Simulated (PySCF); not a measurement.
Spectrum to structure. Method used: TDDFT PBE0/def2-SVPD, vertical, gas phase, core orbitals frozen in the response (PySCF). Geometries: GFN2-xTB, one conformer each.

| state | λ (nm) | f |
| --- | --- | --- |
| S1 | 209.3 | 0.031 |
| S2 | 194.4 | 0.017 |
| S3 | 189.4 | 0.013 |
| S4 | 181.4 | 0.0054 |
| S5 | 177.0 | 0.032 |
| S6 | 173.8 | 0.032 |
| S7 | 170.2 | 0.014 |
| S8 | 167.2 | 0.0038 |

Triplets computed (Tamm–Dancoff): 5.75, 6.08, 6.31 eV.

Question: Which candidate is it? All have the formula C4H12N2Si.
A. `C[C@H]1CC[Si]1(N)N`
B. `C[Si](N)(N)C1CC1`
C. `C/C=N\N([SiH3])CC`
D. `[SiH3]N/N=C\C(C)C`

Answer: A. Its S1 lies at 5.92 eV; the nearest of the others has S1 at 6.35 eV. S1 is HOMO→LUMO (98%). Löwdin shares by element: HOMO carbon 41% or more, silicon 16%, nitrogen 12% or more (atoms not listed hold the other 31%); LUMO silicon 28%, hydrogen 25% or more (atoms not listed hold the other 47%). At the same level the other candidates give, for their lowest levels:
- `C/C=N\N([SiH3])CC`: 231 nm (f 0.007); 228 nm (f 0.079); 220 nm (f 0.076); 215 nm (f 0.033); 201 nm (f 0.022); T1 3.85 eV; HOMO -6.11, LUMO 0.27 eV
- `CC(C)/C=N\N[SiH3]`: 227 nm (f 0.012); 217 nm (f 0.016); 210 nm (f 0.349); 195 nm (f 0.009); 189 nm (f 0.012); T1 3.97 eV; HOMO -6.44, LUMO 0.15 eV
- `C[Si](N)(N)C1CC1`: 195 nm (f 0.056); 192 nm (f 0.036); 178 nm (f 0.010); 174 nm (f 0.013); 169 nm (f 0.001); T1 6.10 eV; HOMO -7.01, LUMO 0.47 eV

Shape of the structure used: `[CH3:1][C@H:2]1[CH2:3][CH2:4][Si:5]1([NH2:6])[NH2:7]`: H–N6–Si5–C4 90°, H–N6–Si5–C4 -45°, H–N7–Si5–C4 179°, H–N7–Si5–C4 44°.

Time and hardware: 4 timed runs behind this (TDDFT PBE0/def2-SVPD; inputs of 19 atoms) needed 46 s to 2.2 min of wall time each, on one thread of various Arm Neoverse and Intel Xeon processors (where recorded). Some hosts were shared with other jobs.
